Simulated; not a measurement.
Initial-state core-level shifts of the polonium ion Po+ when its valence configuration changes from [Hg] 6p3. Calculated with a radial shooting solver on a logarithmic mesh with Libxc functionals: Dirac Kohn-Sham, PBEsol, spin-unpolarised, spherical densities, point nucleus; open shells fill j = l - 1/2 first. Shifts are changes of the shell-averaged eigenvalues in eV (positive: less bound).

valence                          1s       2s       3s       5p
[Xe] 4f13 5d10 6s2 6p4      -22.124  -23.894  -26.262   -9.657
[Xe] 4f14 5d10 6s1.5 6p3.5   -1.057   -1.026   -1.030   -1.005
[Xe] 4f14 5d10 6s1 6p4       -2.095   -2.031   -2.040   -1.988
[Xe] 4f13.5 5d9.5 6s2 6p4   -14.389  -15.401  -16.515   -7.766
[Xe] 4f13.5 5d8.5 6s2 6p5   -21.275  -22.587  -23.557  -13.603
[Xe] 4f14 5d9 6s2 6p4        -6.753   -7.023   -6.905   -5.862

Timing: 7 timed runs behind this needed 0.2 s of wall time each, on one thread (processor not recorded).
